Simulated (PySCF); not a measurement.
Peak assignment

Numbering as in the mapped SMILES `[CH3:1][N:2]([SiH3:3])[CH2:4]/[CH:5]=[CH:6]\[F:7]`. Hydrogens are named by the atom that carries them.

Level of theory: geometry from GFN2-xTB, σ from GIAO-PBE0/pcSseg-1, in PySCF (no relativistic terms, one averaged value for each set of equivalent atoms, in vacuum, a single conformation).

Chemical shifts δ = σref − σ; 13C (186.93 ppm), 1H (31.72 ppm) against TMS, all at this level.

Question: Assign these signals to the numbered atoms. 13C{1H} NMR (computed): δ 159.8, 120.8, 48.6, 37.8.

Answer: 
| δ (ppm) | atoms | environment | reason |
| --- | --- | --- | --- |
| 159.8 | C6 | alkene CH | an sp2 carbon of a C=C bond |
| 120.8 | C5 | alkene CH | – |
| 48.6 | C4 | allylic sp3 CH2 bonded to N | deshielded by the electronegative neighbour |
| 37.8 | C1 | methyl carbon bonded to N | pulled downfield by the heteroatom |

Question: Assign these signals to the numbered atoms. 1H NMR (500 MHz, computed): δ 6.97 (m, 1H), 4.89 (m, 1H), 4.74 (s, 3H), 3.65 (d, 2H), 2.62 (s, 3H).

Answer: 
| δ (ppm) | atoms | environment | reason |
| --- | --- | --- | --- |
| 6.97 | H(C6) | hydrogen on an alkene CH | a vinylic proton, deshielded by the sp2 carbon and the C=C anisotropy |
| 4.89 | H(C5) | hydrogen on an alkene CH | – |
| 4.74 | H(Si3) | hydrogen on a silicon bonded to N | – |
| 3.65 | H(C4) | hydrogen on an allylic sp3 CH2 bonded to N | its carbon carries N, an electronegative neighbour |
| 2.62 | H(C1) | hydrogen on a methyl carbon bonded to N | its carbon carries N, hence the downfield position |

Splittings by 19F in the carbon and heteronuclear signals aren't shown, as no couplings were computed. Shifts are as computed. Against solution values, carbons near 30 ppm lie about +3 ppm off and those near 130 ppm about +5 ppm. Of 1211 compounds with measured shifts, 218 miss one by over three times the rms of a fit or turn the order of signals round; such compounds aren't used in these exercises. No couplings were computed; multiplicities are counted from neighbouring protons, with m where these are inequivalent, close in shift, in a saturated or five-membered ring or joined by F or P, and br s for small geminal =CH2 splittings.

The PBE0/pcSseg-1 NMR shielding run behind this (17 atoms in its input) needed 46 s of wall time on one thread of Arm Neoverse N1, with a peak memory of 0.74 GiB. The host was shared, so the time is rough.
